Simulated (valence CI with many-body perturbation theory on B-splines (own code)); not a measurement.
Which ion has this spectrum?

A relativistic CI+MBPT calculation for an atom or ion with 65 electrons gives these levels (eV):

```json
{"J": "3/2", "Parity": "odd", "E": "0.00", "g": "1.34"}
{"J": "3/2", "Parity": "even", "E": "153.02", "g": "0.79"}
{"J": "3/2", "Parity": "odd", "E": "190.40", "g": "1.46"}
{"J": "5/2", "Parity": "even", "E": "192.41", "g": "1.20"}
{"J": "5/2", "Parity": "odd", "E": "194.54", "g": "1.20"}
{"J": "1/2", "Parity": "odd", "E": "200.19", "g": "0.66"}
{"J": "5/2", "Parity": "even", "E": "291.49", "g": "1.47"}
{"J": "1/2", "Parity": "even", "E": "303.67", "g": "2.04"}
{"J": "3/2", "Parity": "even", "E": "304.58", "g": "1.19"}
```

The energies are calculated, and their last digits are not significant.

Which is it?
A. Hs43+
B. Bh42+
C. Ds45+
D. Mt44+

B. Bh42+, ground level (5s^2 5p1/2^2 5p3/2) J=3/2.

Run time: the calculation behind this took 1.9 min (wall time) on one thread of Arm Neoverse V2. The host was shared with other jobs.
